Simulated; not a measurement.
The numbers below are computed, except where a source is named.
Exchange energies: the exact (Fock) value of the Kohn-Sham orbitals and density-functional approximations, in hartree. Species: Cm+ [Rn] 5f7 7s2; Md91+ [Ne]. Level of theory: non-relativistic Kohn-Sham, exchange-only PBE, spin-polarised, spherical densities, point nucleus (a radial shooting solver on a logarithmic mesh with Libxc functionals). Every spin shell is full or empty, so the densities are truly spherical. Functionals are evaluated on that one density, not self-consistently.

functional,Cm+,Md91+
exact,-462.135,-171.349
LDA,-445.95,-157.55
B88,-462.40,-170.66
PBEsol,-454.43,-164.87
RPBE,-461.08,-170.52
PW86,-460.08,-170.89
EV93,-459.58,-172.31
TPSS,-459.96,-170.92
revTPSS,-458.02,-169.62
r2SCAN,-461.08,-171.25
Tao-Mo,-458.31,-169.98
MVS,-462.28,-170.80

Time and hardware: of two timed runs behind this, the shorter took 0.08 s of wall time and the longer 0.36 s, on one thread (processor not recorded).
